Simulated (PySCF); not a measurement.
**NMR data sheet: C9H6O**

```
Formula                               : C9H6O
SMILES                                : C#CC(=O)c1ccccc1
Point group of the computed structure : Cs
Degrees of unsaturation               : 7
Carbon signals                        : 7
Proton signals                        : 4
```

Molfile (atoms numbered from 1):
```
C9H6O
     RDKit          3D

 16 16  0  0  0  0  0  0  0  0999 V2000
    1.9516    2.3034   -2.1036 C   0  0  0  0  0  0  0  0  0  0  0  0
    1.5905    1.2100   -1.7617 C   0  0  0  0  0  0  0  0  0  0  0  0
    1.2280   -0.1481   -1.4336 C   0  0  0  0  0  0  0  0  0  0  0  0
    1.6955   -1.0891   -2.0401 O   0  0  0  0  0  0  0  0  0  0  0  0
    0.2594   -0.2931   -0.3218 C   0  0  0  0  0  0  0  0  0  0  0  0
   -0.1370   -1.5782    0.0488 C   0  0  0  0  0  0  0  0  0  0  0  0
   -1.0379   -1.7580    1.0795 C   0  0  0  0  0  0  0  0  0  0  0  0
   -1.5496   -0.6571    1.7493 C   0  0  0  0  0  0  0  0  0  0  0  0
   -1.1602    0.6230    1.3860 C   0  0  0  0  0  0  0  0  0  0  0  0
   -0.2593    0.8097    0.3546 C   0  0  0  0  0  0  0  0  0  0  0  0
    2.2481    3.2731   -2.3800 H   0  0  0  0  0  0  0  0  0  0  0  0
    0.2759   -2.4199   -0.4877 H   0  0  0  0  0  0  0  0  0  0  0  0
   -1.3436   -2.7540    1.3636 H   0  0  0  0  0  0  0  0  0  0  0  0
   -2.2540   -0.7960    2.5562 H   0  0  0  0  0  0  0  0  0  0  0  0
   -1.5614    1.4775    1.9102 H   0  0  0  0  0  0  0  0  0  0  0  0
    0.0465    1.8056    0.0689 H   0  0  0  0  0  0  0  0  0  0  0  0
  1  2  3  0
  2  3  1  0
  3  4  2  0
  3  5  1  0
  5  6  2  0
  6  7  1  0
  7  8  2  0
  8  9  1  0
  9 10  2  0
 10  5  1  0
  1 11  1  0
  6 12  1  0
  7 13  1  0
  8 14  1  0
  9 15  1  0
 10 16  1  0
M  END
```

All values are calculated (PySCF): geometry from GFN2-xTB, σ from GIAO-PBE0/pcSseg-1. In vacuum, one conformer, non-relativistic, one averaged value for each set of equivalent atoms.

Referencing at the same level of theory: ¹H and ¹³C vs TMS; ¹⁷O against H2O.

```tsv
carbon	δC, type	δH (multiplicity)	HMBC from (2–3 bonds)	span of the C tensor (ppm)
C1	89.6, CH	2.93 (s)	–	175
C2	84.4, C	–	H11	291
C3	180.7, C	–	H12/H16, H11	176
C5	141.7, C	–	H12/H16, H13/H15	210
C6/C10	136.8, CH	8.69 (d)	H12/H16, H14, H13/H15	235
C7/C9	133.9, CH	7.82 (m)	H12/H16, H14, H13/H15	235
C8	140.4, CH	7.90 (m)	H12/H16, H13/H15	244
```

Other nuclei:
```csv
atoms,nucleus,environment,δ (ppm),σ (ppm)
O4,¹⁷O,ketone oxygen,651.9,-315.8
```

- Carbon types of the structure: 3 × C, 6 × CH, which accounts for all hydrogens.
- δC 180.7: carbonyl carbon of an ynone.
- δC 140.4, 136.8, 133.9: aromatic CH.
- δC 89.6: terminal alkyne carbon; sp carbons lie upfield of alkene carbons because the cylindrical π system leaves one tensor component strongly shielded.
- δC 84.4: alkyne carbon; sp carbons lie upfield of alkene carbons because the cylindrical π system leaves one tensor component strongly shielded.
- δH 8.69, 7.90, 7.82: hydrogen on an aromatic CH.

Shifts are as computed. Against solution values, carbons near 30 ppm lie about +3 ppm off and those near 130 ppm about +5 ppm. Of 1211 compounds with measured shifts, 218 miss one by over three times the rms of a fit or turn the order of signals round; such compounds aren't used in these exercises. Unscaled 17O shifts of doubly bonded oxygen tend to come out too high, by tens of ppm or more. Experimental scales use liquid or dissolved standards, which lie at an offset from isolated H2O (liquid H2O: subtract about 36 ppm). No couplings were computed; multiplicities are counted from neighbouring protons, with m where these are inequivalent, close in shift, in a saturated or five-membered ring or joined by F or P, and br s for small geminal =CH2 splittings.

The PBE0/pcSseg-1 NMR shielding run behind this (16 atoms in its input) needed 48 s (wall time) on one thread (processor not recorded).
